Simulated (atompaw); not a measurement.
## americium: from the effect back to the setting (PAW (atompaw))

Base potential:

* Element: Am
* Generator: atompaw 4.2.0.5
* Type: PAW
* Functional: PBE
* Relativity: scalar-relativistic
* Frozen core: [Xe] 4f14 5d10
* Valence charge: 17
* Reference configuration: 5f7 6s2 6p6 6d0 7s1.5 7p0.5
* Partial waves: 6s (bound): rc 2.15 bohr; 7s (bound): rc 2.80 bohr; 6p (bound): rc 3.00 bohr; 7p (bound): rc 2.80 bohr; 6d (bound, empty): rc 3.00 bohr; 6d channel at 1.65 Ry: rc 3.00 bohr; 5f (bound): rc 1.80 bohr; 5f channel at 0.95 Ry: rc 3.00 bohr
* Local potential: vpsmatchnc scheme with l = 4 at 1 Ry, radius 2.95 bohr
* Core correction: smooth core density matched at 1.50 bohr
* Augmentation charge: sinc compensation charge, radius 2.60 bohr; PAW radius 3.00 bohr; waves and projectors: modrrkj vanderbiltortho

Cutoffs, loose and tight: the cutoffs (Ry, on a coarse ladder) from which the occupation-weighted sum of valence levels, in a spherical-Bessel basis at the reference potential, stays within 10 and 1 mRy of its value at 400 Ry. They see the waves, projectors and local potential, not the compensation charge or the core.

Only the scale of all radii (base = 1) is moved (1 further runs of the sweep failed or gave no value and are left out):

```
scale of all radii (base = 1)  cutoff, loose  cutoff, tight  bound ghosts
                         0.86          70 Ry         120 Ry             p
                         0.93          60 Ry         100 Ry          p, d
                         1.01          50 Ry          80 Ry             p
                         1.13          35 Ry          60 Ry             p
                          1.3          25 Ry          40 Ry          s, p
```

Task: One more run gave cutoff, loose: 30 Ry; cutoff, tight: 50 Ry; bound ghosts: p. Which value of the scale of all radii (base = 1) was used?

Result: 1.17. The loose cutoff moves one way along this sweep, from 70 Ry at 0.86 to 25 Ry at 1.3, which places the run between 1.13 and 1.3.

Run times: 7 timed runs behind this took 16 to 18 s of wall time each (median 17 s), on one thread (processor not recorded).
